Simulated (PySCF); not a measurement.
# Atomic charges against the basis set

C4H6OSi.
Numbering: `[O:1]=[C:2]1[CH:3]=[CH:4][CH2:5][SiH2:6]1` (hydrogens: H7 on C3; H8 on C4; H9, H10 on C5; H11, H12 on Si6)

PBE0 throughout (PySCF), one geometry, spherical d and f functions. Geometry: PBE0-D3(BJ)/def2-SVP; no solvent, vibrations or thermal averaging. The first 7 of 10 kinds of atom are listed.

Mulliken charges (e):

```json
{"basis": "STO-3G", "functions": "40", "O1": "-0.189", "C2": "+0.005", "C3": "-0.121", "C4": "-0.068", "C5": "-0.313", "Si6": "+0.572", "H7": "+0.087"}
{"basis": "6-31G", "functions": "70", "O1": "-0.423", "C2": "+0.061", "C3": "-0.121", "C4": "-0.121", "C5": "-0.709", "Si6": "+0.672", "H7": "+0.194"}
{"basis": "pcSseg-0", "functions": "70", "O1": "-0.474", "C2": "-0.084", "C3": "-0.190", "C4": "-0.167", "C5": "-1.058", "Si6": "+0.935", "H7": "+0.258"}
{"basis": "6-31G*", "functions": "100", "O1": "-0.414", "C2": "+0.203", "C3": "-0.187", "C4": "-0.137", "C5": "-0.617", "Si6": "+0.449", "H7": "+0.191"}
{"basis": "cc-pVDZ", "functions": "118", "O1": "-0.219", "C2": "+0.019", "C3": "-0.030", "C4": "-0.043", "C5": "-0.189", "Si6": "+0.325", "H7": "+0.023"}
{"basis": "def2-SVP", "functions": "118", "O1": "-0.224", "C2": "-0.054", "C3": "-0.037", "C4": "-0.062", "C5": "-0.284", "Si6": "+0.476", "H7": "+0.043"}
{"basis": "aug-cc-pVDZ", "functions": "196", "O1": "-0.605", "C2": "+0.126", "C3": "+0.869", "C4": "+0.278", "C5": "+0.033", "Si6": "-0.214", "H7": "-0.497"}
{"basis": "6-311+G(2d,p)", "functions": "206", "O1": "-0.398", "C2": "+0.069", "C3": "-0.117", "C4": "+0.054", "C5": "-0.616", "Si6": "+0.531", "H7": "+0.124"}
{"basis": "def2-TZVP", "functions": "228", "O1": "-0.289", "C2": "+0.121", "C3": "-0.141", "C4": "-0.115", "C5": "-0.299", "Si6": "+0.192", "H7": "+0.134"}
{"basis": "cc-pVTZ", "functions": "268", "O1": "-0.273", "C2": "+0.086", "C3": "-0.146", "C4": "-0.114", "C5": "-0.261", "Si6": "+0.276", "H7": "+0.134"}
{"basis": "IGLO-III", "functions": "279", "O1": "-0.414", "C2": "+0.128", "C3": "-0.089", "C4": "+0.007", "C5": "-0.530", "Si6": "+0.731", "H7": "+0.100"}
{"basis": "pcSseg-2", "functions": "307", "O1": "-0.367", "C2": "+0.117", "C3": "-0.061", "C4": "-0.025", "C5": "-0.239", "Si6": "+0.512", "H7": "+0.052"}
```

IAO charges (e):

```tsv
basis	functions	O1	C2	C3	C4	C5	Si6	H7
STO-3G	40	-0.181	-0.045	-0.195	-0.104	-0.517	+0.705	+0.140
6-31G	70	-0.359	+0.119	-0.212	-0.087	-0.539	+0.538	+0.169
pcSseg-0	70	-0.339	+0.097	-0.210	-0.085	-0.553	+0.544	+0.165
6-31G*	100	-0.382	+0.135	-0.211	-0.081	-0.550	+0.647	+0.161
cc-pVDZ	118	-0.375	+0.137	-0.214	-0.085	-0.548	+0.635	+0.162
def2-SVP	118	-0.374	+0.128	-0.210	-0.079	-0.547	+0.653	+0.159
aug-cc-pVDZ	196	-0.402	+0.147	-0.217	-0.086	-0.554	+0.642	+0.167
6-311+G(2d,p)	206	-0.404	+0.141	-0.217	-0.086	-0.565	+0.675	+0.167
def2-TZVP	228	-0.401	+0.139	-0.217	-0.085	-0.568	+0.682	+0.166
cc-pVTZ	268	-0.396	+0.141	-0.217	-0.086	-0.564	+0.667	+0.166
IGLO-III	279	-0.404	+0.139	-0.217	-0.086	-0.568	+0.683	+0.167
pcSseg-2	307	-0.402	+0.139	-0.217	-0.085	-0.568	+0.680	+0.166
```

Hirshfeld charges (e):

| basis | functions | O1 | C2 | C3 | C4 | C5 | Si6 | H7 |
| --- | --- | --- | --- | --- | --- | --- | --- | --- |
| STO-3G | 40 | -0.149 | +0.028 | -0.063 | -0.014 | -0.093 | +0.349 | +0.030 |
| 6-31G | 70 | -0.236 | +0.062 | -0.064 | 0.000 | -0.143 | +0.290 | +0.058 |
| pcSseg-0 | 70 | -0.226 | +0.058 | -0.069 | -0.001 | -0.145 | +0.317 | +0.052 |
| 6-31G* | 100 | -0.238 | +0.063 | -0.059 | 0.000 | -0.145 | +0.296 | +0.058 |
| cc-pVDZ | 118 | -0.224 | +0.058 | -0.065 | -0.002 | -0.152 | +0.317 | +0.054 |
| def2-SVP | 118 | -0.232 | +0.062 | -0.067 | -0.002 | -0.155 | +0.325 | +0.054 |
| aug-cc-pVDZ | 196 | -0.244 | +0.054 | -0.070 | -0.008 | -0.168 | +0.334 | +0.062 |
| 6-311+G(2d,p) | 206 | -0.247 | +0.052 | -0.068 | -0.007 | -0.162 | +0.337 | +0.062 |
| def2-TZVP | 228 | -0.243 | +0.056 | -0.067 | -0.005 | -0.163 | +0.330 | +0.060 |
| cc-pVTZ | 268 | -0.239 | +0.058 | -0.067 | -0.004 | -0.162 | +0.326 | +0.059 |
| IGLO-III | 279 | -0.248 | +0.056 | -0.070 | -0.007 | -0.164 | +0.333 | +0.060 |
| pcSseg-2 | 307 | -0.245 | +0.056 | -0.068 | -0.006 | -0.168 | +0.336 | +0.060 |

Task: Which scheme is steadiest as the basis changes?

Result: Largest range over the bases for any column: Hirshfeld 0.10 e, IAO 0.22 e, Mulliken 1.15 e. Hirshfeld charges move least and Mulliken charges most, counted in e. Without the minimal STO-3G basis the ranges are Hirshfeld 0.05, IAO 0.15, Mulliken 1.15 e.

Task: How much do the charges still move between the two largest bases, IGLO-III and pcSseg-2?

Result: At most, over all atoms: Mulliken 0.291 e, IAO 0.003 e, Hirshfeld 0.004 e.

Task: What do the same runs give for the total energy, the frontier levels and the dipole moment?

Result: 
```
        basis  energy (Eh)  HOMO (eV)  LUMO (eV)  μ (D)
       STO-3G    -514.0935      -3.47       1.60   2.20
        6-31G    -520.2161      -6.46      -1.56   3.96
     pcSseg-0    -519.4554      -6.67      -1.82   3.75
       6-31G*    -520.3090      -6.35      -1.50   3.73
      cc-pVDZ    -520.3439      -6.40      -1.61   3.59
     def2-SVP    -520.0717      -6.51      -1.71   3.65
  aug-cc-pVDZ    -520.3603      -6.62      -1.86   3.97
6-311+G(2d,p)    -520.4080      -6.66      -1.89   4.00
    def2-TZVP    -520.4279      -6.60      -1.84   3.89
      cc-pVTZ    -520.4223      -6.56      -1.79   3.81
     IGLO-III    -520.4332      -6.64      -1.88   3.96
     pcSseg-2    -520.4337      -6.65      -1.88   3.97
```

The dipole is fixed by the density alone, so its range of 1.80 D shows that the density itself changes with the basis, not only its division among atoms.

Time and hardware: 12 timed runs behind this (inputs of 12 atoms) took 3.2 to 45 s of wall time each (median 16 s), on one thread of Arm Neoverse V1. Among them: PBE0/STO-3G NMR shielding, 3.2 s; PBE0/6-31G NMR shielding, 6.6 s; PBE0/def2-SVP NMR shielding, 9.2 s; PBE0/6-311+G(2d,p) NMR shielding, 22 s; PBE0/IGLO-III NMR shielding, 34 s; PBE0/pcSseg-2 NMR shielding, 45 s. Each time covers all that its run computed. The hosts were shared, so the times are rough.
